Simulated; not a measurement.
The numbers below are computed, except where a source is named.
Species: Pr57+. Configuration: 1s1 2p1 (not the ground configuration). Level of theory: scalar-relativistic Kohn-Sham, LDA (Slater exchange, Perdew-Wang correlation), spin-unpolarised, spherical densities, finite nucleus; Fermi nuclear charge, rms radius 4.8919 fm (a radial shooting solver on a logarithmic mesh with Libxc functionals).

Radial electron density D(r) = 4 pi r^2 rho(r):

r (bohr),D(r) (e/bohr)
0.002218,4.772
0.002731,6.540
0.003389,8.940
0.004173,11.87
0.005179,15.58
0.006377,19.71
0.007914,24.33
0.009822,28.79
0.01209,32.24
0.01501,34.14
0.01848,33.68
0.02293,30.70
0.02824,26.06
0.03505,20.82
0.04349,16.68
0.05355,14.30
0.06646,12.74
0.08183,10.79
0.1016,7.676
0.125,4.330
0.1552,1.715
0.1926,0.4455
0.2371,0.07419
0.2943,0.006108
0.3624,0.0002593

D(r) has 1 maximum, at r = 0.0160 bohr.

Timing: the run behind this took 0.04 s (wall time) on one thread of Arm Neoverse N1. The host was shared with other jobs, which can slow a run.
